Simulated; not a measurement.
All-electron atom: the gadolinium ion Gd3+ in [Xe] 4f7. All-electron calculation, Dirac Kohn-Sham, PBE, spin-unpolarised, spherical densities, point nucleus; open shells fill j = l - 1/2 first. Program: a radial shooting solver on a logarithmic mesh with Libxc functionals.

Spin-orbit splittings of the eigenvalues, e(l+1/2) - e(l-1/2), with zeta = 2 splitting/(2l+1) and mean radii in bohr:

shell  occ.  splitting (eV)  zeta (eV)  <r> j=l-1/2  <r> j=l+1/2
2p        6           695.9      463.9      0.07746      0.08430
3p        6           142.8      95.17       0.2336       0.2467
3d       10           31.10      12.44       0.2187       0.2228
4p        6           31.74      21.16       0.5649       0.5944
4d       10           5.736      2.295       0.6303       0.6408
4f        7          0.7594     0.2170       0.8478       0.8588
5p        6           4.508      3.005        1.471        1.556

Time and hardware: the calculation behind this needed 0.21 s on one thread (processor not recorded).
